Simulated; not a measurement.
Program: an electronic-structure code.

Input:

```yaml
crystal:
  periodic: [false, false, false]
  atoms:
    - { symbol: Cl, position_ang: [-1.84298, -0.61098, -0.150227] }
    - { symbol: Si, position_ang: [0.07711, 0.050981, -0.53503] }
    - { symbol: I, position_ang: [1.711942, -1.02473, 0.929958] }
    - { symbol: H, position_ang: [0.109428, 1.524529, -0.2651] }
magnetization:
  spin_polarized: true
  initial_magnetization: 1
basis:
  gaussian: { orbitals: def2-SVP }
hamiltonian:
  xc: pbe0
md:
  timestep: -0.5
  n_steps: 25
  ensemble: nvt_langevin
  temperature: 1500.0
  initial_velocities: maxwell_boltzmann
  seed: 544156
  friction: 0.05
```

Launched with:

```bash
$ dft run input.yaml --threads 1 --pin off --max-ram 2048MiB --backend cpu --events-out ev --progress --plain --runs-dir out
```

Question: What does the program answer?

Answer: The input was rejected before any iteration.

```
Error: invalid value for `md.timestep`: must be finite and > 0; got -0.5 fs
```

The PBE0/def2-SVP dynamics run behind this (4 atoms in its input) lasted 0.04 s of wall time on one thread of AMD EPYC 7R43 (Zen 3). The host was shared with other jobs. The program was a development build.
